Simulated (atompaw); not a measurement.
# indium (In): PAW (atompaw) pseudisation with PBE, scalar-relativistic reference atom.

atompaw 4.2.0.5 input, output lines left out:

```
In 49
GGA-PBE scalarrelativistic loggrid 1500 logderivrange -3 5 201
5 5 4 0 0 0
5 1 0
0 0 0
c
c
c
c
v
c
c
c
v
c
c
1
2.80 2.60 2.40 1.50
y
-0.75
n
y
-0.3
n
custom rrkj gramschmidtortho sinc
2 1 vpsmatchnc
1.85
2.80
2.80
2.80
```

Question: Is a potential produced?

Answer: No. atompaw 4.2.0.5 stopped with "atompaw: The overlap operator has at least one negative eigenvalue!": the overlap operator built from these waves and projectors is not positive definite.

The atompaw run behind this lasted 2.8 s of wall time on one thread (processor not recorded).
